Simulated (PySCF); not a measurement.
## Ionisation energy of Po+ by level of theory

Po+ [Xe] 4f14 5d10 6s2 6p3 (4S) → Po(2+) [Xe] 4f14 5d10 6s2 6p2 (3P), as a difference of total energies. Computed with PySCF 2.14 in def2-QZVPPD with the def2 core potential (60 electrons) (8s7p5d4f1g, 91 functions), with a scalar-relativistic core potential. Correlated levels: valence: 5s2 5p6 5d10 frozen. The calculations carry no spin-orbit coupling.

Order these methods by the ionisation energy they give, lowest first.
A. CCSD(T) (valence)
B. SCS-MP2 (valence)
C. UHF
D. MP2 (valence)

C (17.464 eV), B (17.742 eV), D (17.857 eV), A (17.884 eV).

Spin-orbit coupling is strong in these open shells (close to jj coupling). The scalar numbers leave it out and a first-order estimate fails, so it can dominate the gap to the real levels.

Errors of the correlated levels include the incompleteness of this basis and the frozen core.

For comparison: 19.3 ± 1.7 eV (semi-empirical (NIST evaluation); NIST Atomic Spectra Database, ionization energies).
